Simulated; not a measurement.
The numbers below are computed, except where a source is named.
Tm20+, 49 electrons, occupied as [Ar] 3d10 4s2 4p5 4d10 4f3 5s1 (not the ground configuration). Code: a radial shooting solver on a logarithmic mesh with Libxc functionals. Model: Dirac Kohn-Sham, LDA (Slater exchange, Perdew-Wang correlation), spin-unpolarised, spherical densities, point nucleus; open shells fill j = l - 1/2 first.

X-ray form factor f0, the Fourier transform of the density (f0(0) = 49):

| sin(theta)/lambda (1/angstrom) | f0 (electrons) |
|---|---|
| 0.05 | 48.855 |
| 0.1 | 48.425 |
| 0.15 | 47.725 |
| 0.2 | 46.776 |
| 0.25 | 45.608 |
| 0.3 | 44.256 |
| 0.4 | 41.147 |
| 0.5 | 37.745 |
| 0.6 | 34.315 |
| 0.8 | 28.086 |
| 1 | 23.247 |
| 1.25 | 19.127 |
| 1.5 | 16.479 |
| 2 | 12.916 |

Cost: the calculation behind this took 0.2 s of wall time on one thread (processor not recorded).
